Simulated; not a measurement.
Consider the ligand exchange at the Al–F bond: `[NH2][Al]([F])[SiH3]` + CH₃OH → `C[O][Al]([NH2])[SiH3]` + H–F.

Program: an electronic-structure code. Geometries: PBE0-D4/def2-TZVP. ΔE: electronic, gas phase. CBS: MP2 limit from def2 TZ/QZ plus the TZ coupled-cluster correction, frozen cores. This one scheme is used for every species. DFT in def2-TZVPP. One conformer a species, not always the lowest.

```
         level  ΔE (kcal/mol)
           PBE           14.2
CCSD/CBS(def2)           13.5
```

**Question.** What does CCSD(T)/CBS give? (Best estimate.)

**Answer.** The program gave: +13.1 kcal/mol. The listed levels differ from it by 1.1, 0.4 kcal/mol.

Largest T1 diagnostic among the species: 0.013.

In def2-TZVPP, CCSD(T) changes the Hartree–Fock value by −2.7 kcal/mol (the triples alone add −0.5 kcal/mol) and MP2 changes it by −3.1 kcal/mol. The D4 term adds −1.9 kcal/mol with B3LYP and −1.1 kcal/mol with PBE0; it sums over pairs of atoms, weighted by their polarisabilities, and B3LYP, whose exchange is more repulsive, gets the larger term.

B3LYP here is the variant with VWN-RPA as its local correlation; programs differ in this.

CCSD(T)/CBS has its own doubt, a few kJ/mol and more with outer-core shells, so smaller differences from it don't rank the levels.

Wall-clock times of runs on species here (2 to 13 atoms): PBE0-D4/def2-TZVPP single point (4 runs), 0.15 to 4.1 s each; CCSD(T)/def2-TZVPP single point (4 runs), 0.25 s to 4.2 min each. They ran on 2 to 4 threads of Arm Neoverse V1 or Arm Neoverse V2 (where recorded). Some hosts were shared with other jobs. The program was a development build.
